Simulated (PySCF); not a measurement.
Caution: the highest occupied level lies above zero, a sign of self-interaction error and of too few diffuse functions.

## H3B2, SMILES `B[BH-]` (charge -1, multiplicity 1)

These are PBE0-D3(BJ)/def2-TZVPD in PySCF 2.14.0 values and carry that method's errors.

```json
{
 "HOMO": "0.88 eV",
 "total_energy": "-51.3638 Ha",
 "cost": "very roughly 5 core-seconds"
}
```

Bonds (Å): B1–B2 1.525, B1–H3 1.197, B2–H4 1.218, B2–H5 1.218. Angles (°): B2–B1–H3 180.0, B1–B2–H4 121.8, B1–B2–H5 121.8, H4–B2–H5 116.4.
Charge -1, spin multiplicity 1.
